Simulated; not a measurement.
Start from `[SiH3]OCCS` and change one atom or group to get `SCCCS`.

PBE0-D4/def2-TZVP geometries, multiplicity 1. Each molecule was computed in one conformer, which needn't be the lowest.

```tsv
property	`[SiH3]OCCS`
LUMO energy (PBE/def2-TZVPP) / eV	-0.81
LUMO energy (ωB97M-V/def2-TZVPP) / eV	1.76
HOMO energy (B3LYP/def2-TZVPP) / eV	-6.79
HOMO energy (PBE/def2-TZVPP) / eV	-5.78
HOMO energy (PBE0/def2-TZVPP) / eV	-7.03
HOMO–LUMO gap (B3LYP/def2-TZVPP) / eV	6.64
```

Task: Give the same properties after the change, and the shifts. (Best estimate.)

Result: The calculation gave: 
```csv
property,`SCCCS`,shift
LUMO energy (PBE/def2-TZVPP) / eV,-0.65,0.16
LUMO energy (ωB97M-V/def2-TZVPP) / eV,1.97,0.21
HOMO energy (B3LYP/def2-TZVPP) / eV,-6.42,0.37
HOMO energy (PBE/def2-TZVPP) / eV,-5.42,0.36
HOMO energy (PBE0/def2-TZVPP) / eV,-6.66,0.37
HOMO–LUMO gap (B3LYP/def2-TZVPP) / eV,6.40,-0.24
```

With PBE0 the HOMO rises by 0.37 eV and the LUMO rises by 0.18 eV, so the gap narrows by about 0.19 eV. PBE moves the HOMO by 0.36 eV and ωB97M-V by 0.40 eV.

B3LYP here is the variant with VWN-RPA as its local correlation; programs differ in this.

Positive LUMOs are unbound, so they and the gaps depend on the basis.

Wall times of runs on species here (13 atoms): PBE0-D4/def2-TZVPP single point (2 runs), 2.4 to 4.9 s each; B97M-V/def2-TZVPP single point (2 runs), 5 to 15 s each; PBE0-D4/def2-TZVP relaxation (2 runs), 15 to 37 s each; PBE0-D4/def2-TZVP vibrational analysis (2 runs), 2 to 4.7 min each. They ran on 4 threads of Intel Xeon 6975P-C (where recorded). Some hosts were shared, and the program was a development build.
